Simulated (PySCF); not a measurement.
A geometry optimisation, step by step.

Species: Ag(en)(CN)2, C₄H₈AgN₄ (doublet state).
Bonds: Ag1–N2, Ag1–N5, Ag1–C14, Ag1–C16, N2–C3, C3–C4, C4–N5, C14–N15, C16–N17. Hydrogens: H6, H7 on N2; H8, H9 on C3; H10, H11 on C4; H12, H13 on N5.

Method: PBE0-D3(BJ)/def2-SVP geometry optimisation, gas phase, def2 core potentials past Kr in PySCF 2.14.0; unrestricted, density fitting, grid level 1; the optimiser is geomeTRIC in internal coordinates, started from a GFN2-xTB structure with every atom displaced at random (about 0.03 Å). 10 of its 18 geometries are shown. The frame can shift and turn from step to step; on so coarse a grid that alone can change the energy by a few meV, and forces under 0.02 eV/Å are noise.

Step 0: E = -14214.6073 eV, largest atomic force 10.006 eV/Å
```
atom  x, y, z in Å  |  force x, y, z in eV/Å
Ag1    -0.966   -1.233    0.006   -1.090   1.699   0.012
N2      1.346   -0.651    0.064    0.157   0.082  -0.723
C3      1.525    0.739   -0.364    4.933  -0.556   4.163
C4      0.661    1.658    0.333   -5.097  -1.296   1.760
N5     -0.791    1.256   -0.115   -0.012   0.614   4.147
H6      1.654   -0.748    1.027   -0.001  -0.141   0.232
H7      1.955   -1.275   -0.491   -0.531   0.220   0.307
H8      2.644    1.115   -0.111   -1.977  -0.828  -0.646
H9      1.448    0.824   -1.364   -0.494   0.190  -4.124
H10     0.619    1.508    1.457    0.488   0.140  -1.002
H11     0.772    2.692    0.142    0.731   1.498  -0.431
H12    -0.912    1.569   -1.027   -0.375   0.652  -2.492
H13    -1.566    1.791    0.444    1.899  -1.411  -1.123
C14    -3.188   -0.980    0.118    9.815  -1.937  -0.183
N15    -4.272   -0.763    0.126   -8.553   1.751   0.102
C16    -0.652   -3.198   -0.068    0.017  -0.370   0.017
N17    -0.305   -4.306   -0.119    0.090  -0.307  -0.015
```

Step 2: E = -14216.0085 eV, largest atomic force 0.391 eV/Å
```
atom  x, y, z in Å  |  force x, y, z in eV/Å
Ag1    -0.945   -1.101    0.006    0.042   0.152  -0.029
N2      1.335   -0.657    0.069    0.118   0.047   0.063
C3      1.562    0.731   -0.324   -0.117  -0.152  -0.246
C4      0.523    1.614    0.336   -0.100   0.107   0.022
N5     -0.814    1.201   -0.083    0.235   0.274  -0.150
H6      1.617   -0.816    1.038   -0.004  -0.037  -0.016
H7      1.867   -1.320   -0.492   -0.083  -0.053  -0.056
H8      2.574    1.090   -0.093    0.153   0.055   0.119
H9      1.452    0.797   -1.422    0.015  -0.011   0.090
H10     0.586    1.491    1.429    0.014   0.045   0.057
H11     0.729    2.677    0.121    0.033  -0.006  -0.019
H12    -0.994    1.493   -1.047   -0.054  -0.121   0.095
H13    -1.543    1.640    0.478   -0.111  -0.133   0.061
C14    -2.992   -0.863    0.110   -0.331  -0.126  -0.028
N15    -4.130   -0.610    0.132    0.171   0.025   0.021
C16    -0.606   -3.130   -0.073    0.020  -0.075   0.014
N17    -0.252   -4.238   -0.125   -0.001   0.009   0.001
```

Step 4: E = -14216.0330 eV, largest atomic force 0.152 eV/Å
```
atom  x, y, z in Å  |  force x, y, z in eV/Å
Ag1    -0.963   -1.071    0.004   -0.008  -0.022   0.004
N2      1.317   -0.663    0.059    0.005   0.028   0.044
C3      1.574    0.723   -0.320   -0.063  -0.002   0.007
C4      0.541    1.638    0.329    0.146  -0.042   0.007
N5     -0.796    1.230   -0.075   -0.115   0.024  -0.003
H6      1.601   -0.859    1.020    0.022  -0.002  -0.016
H7      1.799   -1.343   -0.527   -0.040   0.009  -0.024
H8      2.592    1.062   -0.061   -0.013  -0.004   0.011
H9      1.479    0.793   -1.417    0.044   0.016   0.021
H10     0.610    1.542    1.426   -0.009   0.016  -0.022
H11     0.774    2.691    0.089   -0.036  -0.024  -0.035
H12    -1.011    1.492   -1.037    0.018   0.026  -0.009
H13    -1.539    1.623    0.502    0.036  -0.028   0.022
C14    -3.025   -0.896    0.107   -0.072  -0.016  -0.036
N15    -4.163   -0.644    0.144    0.092   0.004   0.016
C16    -0.596   -3.108   -0.068   -0.017   0.019   0.011
N17    -0.225   -4.211   -0.115    0.011  -0.001   0.001
```

Step 6: E = -14216.0377 eV, largest atomic force 0.085 eV/Å
```
atom  x, y, z in Å  |  force x, y, z in eV/Å
Ag1    -0.975   -1.063    0.001    0.018  -0.022   0.021
N2      1.302   -0.672    0.054   -0.033   0.004  -0.002
C3      1.578    0.711   -0.318    0.005   0.021   0.038
C4      0.554    1.641    0.318   -0.024  -0.013  -0.006
N5     -0.794    1.242   -0.068    0.003  -0.085  -0.001
H6      1.598   -0.885    1.007    0.022  -0.007  -0.005
H7      1.753   -1.355   -0.552    0.000   0.000  -0.003
H8      2.596    1.038   -0.041   -0.001  -0.003   0.001
H9      1.508    0.788   -1.415    0.005   0.000  -0.028
H10     0.627    1.567    1.416    0.006   0.012   0.002
H11     0.787    2.687    0.053    0.009   0.006  -0.006
H12    -1.024    1.513   -1.024   -0.014   0.043   0.003
H13    -1.524    1.621    0.533    0.009   0.026  -0.002
C14    -3.035   -0.903    0.102    0.057   0.004  -0.032
N15    -4.168   -0.636    0.153   -0.059   0.018   0.014
C16    -0.598   -3.098   -0.060   -0.013  -0.005   0.004
N17    -0.213   -4.197   -0.100    0.008   0.003   0.001
```

Step 8: E = -14216.0390 eV, largest atomic force 0.034 eV/Å
```
atom  x, y, z in Å  |  force x, y, z in eV/Å
Ag1    -0.979   -1.063    0.000    0.002  -0.011   0.028
N2      1.297   -0.681    0.051   -0.008   0.004  -0.012
C3      1.580    0.702   -0.319    0.019  -0.008  -0.015
C4      0.558    1.637    0.310   -0.026   0.021   0.006
N5     -0.795    1.240   -0.066    0.028  -0.017  -0.002
H6      1.606   -0.902    0.998    0.002  -0.004  -0.001
H7      1.735   -1.364   -0.564    0.007   0.002   0.000
H8      2.597    1.024   -0.034    0.005   0.000   0.002
H9      1.521    0.779   -1.417   -0.010  -0.003   0.003
H10     0.635    1.578    1.408    0.003  -0.001   0.002
H11     0.792    2.680    0.032    0.007   0.001   0.002
H12    -1.036    1.529   -1.013   -0.009   0.004   0.004
H13    -1.513    1.621    0.548   -0.010   0.001  -0.005
C14    -3.039   -0.885    0.099   -0.002   0.008  -0.018
N15    -4.165   -0.597    0.163   -0.003   0.003   0.004
C16    -0.607   -3.100   -0.051   -0.008  -0.002   0.002
N17    -0.215   -4.196   -0.086    0.003   0.002   0.000
```

Step 9: E = -14216.0392 eV, largest atomic force 0.027 eV/Å
```
atom  x, y, z in Å  |  force x, y, z in eV/Å
Ag1    -0.980   -1.064    0.000   -0.002  -0.009   0.026
N2      1.297   -0.683    0.050    0.003   0.004  -0.014
C3      1.581    0.699   -0.320    0.007  -0.008  -0.012
C4      0.560    1.636    0.309   -0.005   0.013   0.004
N5     -0.793    1.238   -0.065    0.013   0.015   0.000
H6      1.609   -0.905    0.996   -0.004  -0.002   0.000
H7      1.734   -1.366   -0.566    0.004   0.002  -0.001
H8      2.598    1.020   -0.036    0.000   0.000  -0.001
H9      1.521    0.775   -1.418   -0.005  -0.001   0.007
H10     0.639    1.578    1.407   -0.001  -0.004  -0.001
H11     0.794    2.678    0.029    0.000  -0.002   0.001
H12    -1.038    1.530   -1.011    0.001  -0.007   0.000
H13    -1.510    1.619    0.550   -0.005  -0.008   0.001
C14    -3.039   -0.875    0.099   -0.016   0.005  -0.014
N15    -4.164   -0.581    0.165    0.013   0.000   0.001
C16    -0.614   -3.101   -0.048   -0.005   0.002   0.002
N17    -0.221   -4.198   -0.080    0.001   0.001   0.000
```

Step 11: E = -14216.0396 eV, largest atomic force 0.045 eV/Å
```
atom  x, y, z in Å  |  force x, y, z in eV/Å
Ag1    -0.985   -1.062    0.007   -0.003  -0.001   0.015
N2      1.297   -0.690    0.046    0.012   0.001  -0.014
C3      1.583    0.690   -0.329   -0.018   0.005   0.015
C4      0.568    1.632    0.306    0.025  -0.018  -0.006
N5     -0.787    1.236   -0.061   -0.025   0.038   0.005
H6      1.613   -0.912    0.990   -0.007   0.001   0.001
H7      1.731   -1.375   -0.572   -0.004   0.001  -0.001
H8      2.604    1.008   -0.052   -0.002   0.000  -0.006
H9      1.513    0.765   -1.426    0.005   0.001  -0.001
H10     0.653    1.575    1.404   -0.003  -0.002  -0.003
H11     0.805    2.673    0.024   -0.005  -0.001   0.000
H12    -1.037    1.530   -1.005    0.010  -0.013  -0.005
H13    -1.502    1.617    0.557    0.009  -0.008   0.005
C14    -3.043   -0.849    0.100   -0.005  -0.006  -0.005
N15    -4.163   -0.537    0.167    0.008   0.003  -0.003
C16    -0.635   -3.102   -0.033    0.003   0.003   0.004
N17    -0.245   -4.199   -0.061   -0.003  -0.001  -0.001
```

Step 13: E = -14216.0400 eV, largest atomic force 0.030 eV/Å
```
atom  x, y, z in Å  |  force x, y, z in eV/Å
Ag1    -0.996   -1.054    0.021    0.001   0.010  -0.003
N2      1.291   -0.705    0.035    0.003  -0.002  -0.005
C3      1.586    0.672   -0.347   -0.015   0.012   0.021
C4      0.589    1.624    0.300    0.013  -0.024  -0.012
N5     -0.774    1.242   -0.052   -0.019  -0.001   0.011
H6      1.613   -0.926    0.977   -0.002  -0.001   0.000
H7      1.713   -1.396   -0.583   -0.005  -0.001  -0.001
H8      2.614    0.980   -0.086   -0.001   0.000  -0.004
H9      1.501    0.745   -1.443    0.006   0.000  -0.009
H10     0.686    1.566    1.396    0.000   0.003   0.000
H11     0.832    2.663    0.014   -0.001   0.003   0.001
H12    -1.033    1.535   -0.994    0.003  -0.001  -0.003
H13    -1.480    1.625    0.575    0.010   0.012  -0.001
C14    -3.051   -0.809    0.102    0.014  -0.010   0.007
N15    -4.163   -0.467    0.166   -0.011   0.004  -0.007
C16    -0.670   -3.097    0.001    0.011  -0.002   0.006
N17    -0.287   -4.197   -0.019   -0.006  -0.003  -0.001
```

Step 15: E = -14216.0404 eV, largest atomic force 0.038 eV/Å
```
atom  x, y, z in Å  |  force x, y, z in eV/Å
Ag1    -1.007   -1.043    0.037   -0.001   0.006  -0.008
N2      1.281   -0.719    0.025   -0.007   0.001   0.004
C3      1.586    0.653   -0.366    0.010  -0.003  -0.010
C4      0.610    1.618    0.291   -0.015   0.013   0.001
N5     -0.763    1.254   -0.042    0.013  -0.035   0.008
H6      1.608   -0.939    0.966    0.005  -0.003  -0.002
H7      1.689   -1.418   -0.594   -0.001  -0.001  -0.001
H8      2.621    0.951   -0.120    0.001   0.000   0.004
H9      1.489    0.723   -1.461   -0.003  -0.001   0.000
H10     0.720    1.561    1.386    0.002   0.002   0.001
H11     0.863    2.653    0.001    0.002   0.001   0.000
H12    -1.029    1.544   -0.983   -0.006   0.008   0.001
H13    -1.455    1.648    0.592   -0.002   0.016  -0.006
C14    -3.060   -0.782    0.107    0.006   0.005   0.010
N15    -4.167   -0.423    0.161   -0.007  -0.004  -0.007
C16    -0.695   -3.089    0.037    0.006  -0.002   0.005
N17    -0.320   -4.192    0.025   -0.004  -0.001  -0.001
```

Step 17: E = -14216.0406 eV, largest atomic force 0.024 eV/Å
```
atom  x, y, z in Å  |  force x, y, z in eV/Å
Ag1    -1.016   -1.033    0.053   -0.003  -0.008   0.001
N2      1.273   -0.729    0.018   -0.001   0.003   0.004
C3      1.587    0.638   -0.383    0.008  -0.011  -0.017
C4      0.627    1.615    0.279   -0.009   0.021   0.008
N5     -0.753    1.262   -0.035    0.012  -0.006  -0.003
H6      1.608   -0.947    0.956    0.004  -0.001  -0.002
H7      1.667   -1.435   -0.602    0.000   0.001  -0.001
H8      2.627    0.927   -0.151    0.000   0.000   0.004
H9      1.478    0.704   -1.478   -0.002   0.000   0.006
H10     0.750    1.563    1.373    0.000  -0.002  -0.001
H11     0.886    2.647   -0.019   -0.001  -0.003  -0.004
H12    -1.026    1.549   -0.975   -0.002   0.001   0.001
H13    -1.432    1.675    0.603   -0.005  -0.004  -0.001
C14    -3.067   -0.765    0.118   -0.007   0.016   0.005
N15    -4.173   -0.402    0.158    0.006  -0.011  -0.002
C16    -0.713   -3.082    0.074   -0.003   0.004   0.002
N17    -0.349   -4.188    0.069    0.000   0.000   0.000
```

**Question.** Summarise the path.

**Answer.** The energy falls by 138.29 kJ/mol from step 0 to step 17; nine tenths of that is first reached at step 1. It falls at every step. The largest force goes from 10.006 to 0.024 eV/Å. Among the bonds Ag1–N5 changes most, from 2.497 to 2.312 Å; the atoms move by 0.154 Å rms after alignment.

**Question.** Follow the three bonds and two angles with the largest change from start to end.

**Answer.** 
```csv
step,E above end (kJ/mol),largest force (eV/Å),Ag1–N5 (Å),Ag1–C14 (Å),C4–N5 (Å),C3–C4–H11 (°),Ag1–N5–H13 (°)
0,138.29,10.006,2.497,2.239,1.572,118.3,114.4
1,10.84,1.758,2.362,2.088,1.503,113.2,113.5
2,3.09,0.391,2.307,2.063,1.462,110.4,111.6
3,1.54,0.236,2.307,2.077,1.456,109.8,109.9
4,0.73,0.152,2.308,2.073,1.456,109.7,108.2
5,0.44,0.080,2.311,2.071,1.457,109.7,107.4
6,0.28,0.085,2.313,2.069,1.458,109.6,107.2
7,0.19,0.074,2.313,2.069,1.459,109.6,107.3
8,0.15,0.034,2.312,2.069,1.459,109.5,107.4
9,0.13,0.027,2.310,2.070,1.459,109.5,107.4
10,0.12,0.034,2.309,2.071,1.459,109.5,107.3
11,0.10,0.045,2.307,2.071,1.459,109.5,107.1
12,0.08,0.042,2.307,2.072,1.458,109.5,106.9
13,0.05,0.030,2.308,2.072,1.458,109.5,106.7
14,0.03,0.028,2.310,2.071,1.458,109.5,106.8
15,0.02,0.038,2.311,2.071,1.459,109.5,107.0
16,0.01,0.032,2.312,2.070,1.459,109.5,107.3
17,0.00,0.024,2.312,2.070,1.459,109.5,107.6
```

What follows is the cost of the whole optimisation. Hardware: an Arm Neoverse V1 with one thread, on a shared host. Cost: 12 min of wall time, 1.1 GiB resident at most.
